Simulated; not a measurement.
```yaml
crystal:
  periodic: [false, false, false]
  atoms:
    - {symbol: Al, position_ang: [-1.666877, 2.637051, -0.117757]}
    - {symbol: H, position_ang: [-4.995608, 2.361148, 0.812607]}
    - {symbol: H, position_ang: [0.052946, 5.460789, -1.162237]}
    - {symbol: F, position_ang: [-0.646449, -0.518585, -2.463130]}
    - {symbol: Al, position_ang: [1.666736, -2.637139, 0.117810]}
    - {symbol: H, position_ang: [4.995072, -2.358364, -0.813151]}
    - {symbol: H, position_ang: [-0.050594, -5.462461, 1.162075]}
    - {symbol: F, position_ang: [0.644752, 0.517538, 2.463761]}
basis:
  gaussian: {orbitals: pcseg-2, fitting: {mean_field: def2-universal-jkfit}}
hamiltonian: {xc: {name: HF}}
correlation: {method: rpa, electrons: outside_noble_gas}
scf: {omitted_lower_state_checks: [starts]}
```

```sh
$ dft run in.yaml --threads 4 --pin off --events-out ev --progress --plain --max-ram 3916MiB
```

Output, abridged:

```
Functional definition: HF
482 factors; integrals over basis functions are off by at most 1.6e0 eV
mean field evaluation 1: about -18609.8664 eV, gradient 5.8e1 eV
mean field evaluation 2: about -18543.7044 eV, gradient 1.5e2 eV
mean field evaluation 4: about -18615.8168 eV, gradient 9.3e0 eV
mean field evaluation 8: about -18616.0934 eV, gradient 2.0e-1 eV
mean field -18616.09483098 eV, -684.1288665961 hartree, gradient 2.3e-6 eV, S^2 0.000000; 0 other end points of the search recorded, 0 dependent functions left out; unrestricted orbitals would lower it
mean field evaluation 16: about -18621.7161 eV, gradient 1.0e1 eV
unrestricted determinant -18628.07589226 eV, -684.5691624771 hartree, S^2 2.0054
12 core orbitals not correlated: weight in the atoms' cores, before any rotation towards them, 1.000 or more for the frozen orbitals, at most 0.000 for the correlated occupied ones
reference -18616.09483098 eV, -684.1288665961 hartree; 12, 12 occupied and 160, 160 virtual orbitals, 482 factors
Total energy: -18641.44670472 eV, -685.0605307720 hartree
Checks for a lower state left out: starts
```

Q: Something in this input is off. What?

A: The geometry is stretched to more than twice its size. The calculation finished and met its thresholds. The result belongs to that input, not to the species as meant. The restricted singlet (for correlated methods, its reference) is unstable: a solution with broken spin symmetry lies lower.

Run time: the calculation behind this (8 atoms in its input) took 1.1 s on 4 threads of Arm Neoverse V2. The host was shared, and the program was a development build.
